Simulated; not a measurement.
Initial-state core-level shifts of the protactinium ion Pa+ when its valence configuration changes from [Rn] 5f2 7s2. Calculated with a radial shooting solver on a logarithmic mesh with Libxc functionals: Dirac Kohn-Sham, PBEsol, spin-unpolarised, spherical densities, point nucleus; open shells are shared between the two j in proportion to 2j + 1. Shifts are changes of the shell-averaged eigenvalues in eV (positive: less bound).

| valence | 2s | 3d | 4f | 6p |
|---|---|---|---|---|
| 5f1 7s2 7p1 | -7.524 | -7.843 | -7.806 | -4.793 |
| 5f3 7s1 | +5.008 | +5.247 | +5.244 | +3.142 |
| 5f2 6d1 7s1 | +1.328 | +1.314 | +1.301 | +1.198 |
| 5f2 6d2 | +2.542 | +2.516 | +2.492 | +2.325 |
| 5f2 7s1 7p1 | -1.280 | -1.275 | -1.275 | -1.230 |
| 5f2 6d0.5 7s1.5 | +0.678 | +0.671 | +0.664 | +0.607 |
| 5f2 6d1.5 7s0.5 | +1.950 | +1.930 | +1.910 | +1.771 |
| 5f2.5 7s1.5 | +2.687 | +2.818 | +2.813 | +1.652 |
| 6d2 7s2 | -9.696 | -10.425 | -10.372 | -4.530 |

Timing: 10 timed runs behind this took 0.22 to 0.27 s of wall time each (median 0.25 s), on one thread (processor not recorded).
